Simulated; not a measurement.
Correlation energies from several functionals, in hartree. Species: Rf2+ [Rn] 5f14 7s2; Sr [Kr] 5s2. Method: non-relativistic Kohn-Sham, PBE, spin-polarised, spherical densities, point nucleus; computed with a radial shooting solver on a logarithmic mesh with Libxc functionals. Every spin shell is full or empty, so the densities are truly spherical. Functionals are evaluated on that one density, not self-consistently.

functional     Rf2+       Sr
PW92        -11.119  -3.4411
PZ          -11.135  -3.4395
Chachiyo    -11.010  -3.3924
PBE         -6.6931  -1.8487
PBEsol      -7.4487  -2.1136
LYP         -5.7077  -1.8350
P86         -7.4936  -2.1122
PW91        -7.1599  -2.0057
OP (B88)    -5.6234  -1.7662
B95         -8.3982  -2.2314
Tao-Mo      -6.5757  -1.7687

Cost: of two timed runs behind this, the shorter took 0.27 s of wall time and the longer 0.52 s, on one thread (processor not recorded).
